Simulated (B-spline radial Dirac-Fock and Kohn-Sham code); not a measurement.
## Auger decay of the M5 hole in Og

System: atomic oganesson, configuration [Rn] 5f14 6d10 7s2 7p6 (predicted ground configuration).

The run's input, task.json:

```json
{"items": [{
  "Z": 118,
  "q": 0,
  "cfg": [[1, 0, 2], [2, 0, 2], [2, 1, 6], [3, 0, 2], [3, 1, 6], [3, 2, 10], [4, 0, 2], [4, 1, 6], [4, 2, 10], [4, 3, 14], [5, 0, 2], [5, 1, 6], [5, 2, 10], [5, 3, 14], [6, 0, 2], [6, 1, 6], [6, 2, 10], [7, 0, 2], [7, 1, 6]],
  "A": 295,
  "rrms": 6.1352,
  "do": ["binding", "quiet", "decay"],
  "holes": ["K", "L1", "L2", "L3", "M1", "M2", "M3", "M4", "M5", "N1", "N2", "N3", "N4", "N5", "N6", "N7"]
}]}
```

Command: `python xray_run.py task.json out`

Level of theory: independent-particle radiative and Coulomb Auger rates from relativistic LDA hole-state orbitals, with Dirac-Fock energies; an atomic code on a B-spline grid. Kinetic energies are configuration averages from the vacuum level; the two-hole energies are estimated from single-hole states.

```tsv
transition	kinetic energy (eV)	width (meV)	share (%)
M5-N1N5	1434.0	192	3.0
M5-N2N5	1704.2	177	2.7
M5-N1N7	2034.8	142	2.2
M5-N2N7	2306.0	148	2.3
M5-N3N5	2757.9	219	3.4
M5-N4N5	3179.0	325	5.0
M5-N5N5	3339.1	343	5.3
M5-N4N7	3782.1	197	3.0
M5-N5N6	3895.1	326	5.0
M5-N5N7	3945.0	521	8.1
M5-N5O2	4303.2	49.3	0.8
M5-N6N7	4496.8	989	15.3
M5-N7N7	4545.2	662	10.3
M5-N5O3	4616.2	62.9	1.0
M5-N4O5	4691.2	51.5	0.8
M5-N5O4	4806.0	81.2	1.3
M5-N5O5	4850.1	141	2.2
M5-N5O6	5083.1	66.4	1.0
M5-N5O7	5093.3	99.8	1.5
M5-N6O5	5408.5	48.1	0.7
M5-N7O5	5455.1	98.7	1.5
M5-N6O7	5652.1	137	2.1
M5-N7O6	5688.3	178	2.8
M5-N7O7	5698.9	216	3.3
```

The listed channels hold 85 % of the non-radiative rate. Summed by principal shells, of 6.45 eV in all: MNN 69.1 %, MNO 25.4 %, MNP 2.5 %, MOO 2.3 %, MOP 0.4 %.

Values without a named source are computed, but for edge energies of neutral atoms, which are taken from tables.
